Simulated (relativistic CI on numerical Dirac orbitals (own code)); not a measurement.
**What each ingredient does to the levels of Pa⁴⁷⁺**

Base calculation: Dirac-Coulomb-Breit CI, orbitals from a KLI potential per configuration, a model potential for QED, unscaled Slater integrals.

Configurations in the expansion (outside the closed core [Ar] 3d10): 4s²4p⁶4d⁸, 4s²4p⁶4d⁷4f, 4s²4p⁵4d⁹, 4s²4p⁵4d⁸4f, 4s4p⁶4d⁹, 4s4p⁶4d⁸4f, 4s²4p⁶4d⁷5s, 4s²4p⁶4d⁶4f5s, 4s²4p⁶4d⁷5p, 4s²4p⁵4d⁸5s, 4s²4p⁶4d⁷5f, 4p⁶4d⁹4f, 4s²4p⁶4d⁶5s5p, 4s4p⁶4d⁷4f5s, 4s²4p⁵4d⁸5d, 4s²4p⁶4d⁷6p, 4s4p⁶4d⁸5p, 4s²4p⁶4d⁷6f, 4s²4p⁵4d⁸5g, 4p⁶4d⁹5p, 4s²4p⁵4d⁸6s, 4p⁶4d⁸4f5s, 4s²4p⁶4d⁷7p, 4p⁶4d¹⁰, 4p⁵4d¹⁰4f, 4p⁶4d⁹5s, 4p⁵4d¹⁰5s, 4p⁵4d⁹4f5s. Double excitations out of closed p, d and f shells are left out; levels of such configurations are missing from the list, as are those of other unlisted configurations, and high levels can miss mixing partners. These lack a partner that the ground configuration has and come out too high: 4s²4p⁵4d⁸5d, 4s²4p⁵4d⁸5g, 4s²4p⁵4d⁸6s.

Variants: (1) only the first 3 configurations. Shifts of the energy above 4s²4p⁶4d⁸ ³F4, in cm⁻¹, for the lowest level and the first level of each name with at least 55 % of one term (blank where a level changes its place among those of its configuration and J or its character, or is not in the variant):

```
           Level     Base    Δ(1)
   4s²4p⁶4d⁸ ³F4        0       0
   4s²4p⁶4d⁸ ³F3   409424   -1877
   4s²4p⁶4d⁸ ³P1   471999   -3354
   4s²4p⁶4d⁸ ¹G4   474483    -794
   4s²4p⁶4d⁸ ³F2   852070   -3774
4s²4p⁶4d⁷4f ³D°1  2261442  -22921
4s²4p⁶4d⁷4f ³P°0  2313074  -24630
  4s²4p⁵4d⁹ ³F°4  2324760  -17717
4s²4p⁶4d⁷4f ⁵D°0  2638461  -25064
```

At this charge energies of transitions that change n are usually good to better than 1 %, and those within a shell (Δn = 0) to a few per cent.

Ionisation energy from the two ground configurations alone: base 2620.22 eV. The NIST ASD value (theoretical) is 2620 eV.

LS names give the leading component of a level, which can be under half, so a name can repeat, a term be missing and a line seem to break the LS rules.

Of two timed runs behind this, the shorter took 0.27 s of wall time and the longer 5.4 s, on one thread of Arm Neoverse V2. The hosts were shared with other jobs, which can slow a run.
